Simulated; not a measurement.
Species: Si+. Configuration: [Ne] 3s2 3p1. Method: scalar-relativistic Kohn-Sham, PBE, spin-polarised, spherical densities, finite nucleus; open shells are filled with parallel spins first; Fermi nuclear charge, rms radius 3.1224 fm; computed with a radial shooting solver on a logarithmic mesh with Libxc functionals.

Normalised radial functions P(r) = r R(r), r in bohr:

| r | 2s down | 3p up |
|---|---|---|
| 0.006075 | 0.1528 | 0.0008 |
| 0.006905 | 0.1715 | 0.0011 |
| 0.007911 | 0.1935 | 0.0014 |
| 0.008991 | 0.2164 | 0.0018 |
| 0.0103 | 0.2431 | 0.0023 |
| 0.01171 | 0.2705 | 0.0029 |
| 0.01341 | 0.3021 | 0.0038 |
| 0.01524 | 0.3340 | 0.0048 |
| 0.01747 | 0.3701 | 0.0062 |
| 0.01985 | 0.4057 | 0.0079 |
| 0.02274 | 0.4447 | 0.0101 |
| 0.02585 | 0.4819 | 0.0128 |
| 0.02961 | 0.5207 | 0.0164 |
| 0.03366 | 0.5553 | 0.0205 |
| 0.03856 | 0.5882 | 0.0260 |
| 0.04383 | 0.6133 | 0.0324 |
| 0.05021 | 0.6312 | 0.0407 |
| 0.05707 | 0.6368 | 0.0502 |
| 0.06486 | 0.6284 | 0.0615 |
| 0.07431 | 0.6004 | 0.0758 |
| 0.08446 | 0.5526 | 0.0915 |
| 0.09676 | 0.4757 | 0.1108 |
| 0.11 | 0.3761 | 0.1313 |
| 0.126 | 0.2399 | 0.1553 |
| 0.1432 | 0.0834 | 0.1797 |
| 0.1641 | -0.1101 | 0.2065 |
| 0.1865 | -0.3125 | 0.2316 |
| 0.2136 | -0.5402 | 0.2564 |
| 0.2428 | -0.7553 | 0.2761 |
| 0.2782 | -0.9700 | 0.2907 |
| 0.3162 | -1.1442 | 0.2956 |
| 0.3622 | -1.2839 | 0.2888 |
| 0.4117 | -1.3608 | 0.2686 |
| 0.4717 | -1.3767 | 0.2302 |
| 0.5361 | -1.3284 | 0.1770 |
| 0.6142 | -1.2163 | 0.1025 |
| 0.698 | -1.0655 | 0.0166 |
| 0.7997 | -0.8756 | -0.0884 |
| 0.9089 | -0.6881 | -0.1960 |
| 1.033 | -0.5097 | -0.3068 |
| 1.184 | -0.3450 | -0.4211 |
| 1.345 | -0.2220 | -0.5193 |
| 1.541 | -0.1276 | -0.6055 |
| 1.752 | -0.0691 | -0.6604 |
| 2.007 | -0.0323 | -0.6833 |
| 2.281 | -0.0140 | -0.6681 |
| 2.613 | -0.0050 | -0.6144 |
| 2.97 | -0.0016 | -0.5356 |
| 3.402 | -0.0004 | -0.4341 |
| 3.867 | -0.0001 | -0.3348 |
| 4.43 | 0.0000 | -0.2365 |
| 5.035 | 0.0000 | -0.1580 |
| 5.769 | 0.0000 | -0.0937 |
| 6.557 | 0.0000 | -0.0517 |
| 7.512 | 0.0000 | -0.0244 |
| 8.538 | 0.0000 | -0.0106 |
| 9.782 | 0.0000 | -0.0038 |
| 11.12 | 0.0000 | -0.0012 |
| 12.74 | 0.0000 | -0.0003 |
| 14.48 | 0.0000 | -0.0001 |

2s down: eigenvalue -148.88 eV, 1 radial node at r = 0.152 bohr, <r> = 0.568 bohr, 90 % of the charge inside 0.895 bohr. 3p up: eigenvalue -12.115 eV, 1 radial node at r = 0.714 bohr, <r> = 2.44 bohr, 90 % of the charge inside 3.75 bohr.

The run behind this needed 0.13 s of wall time on one thread (processor not recorded).
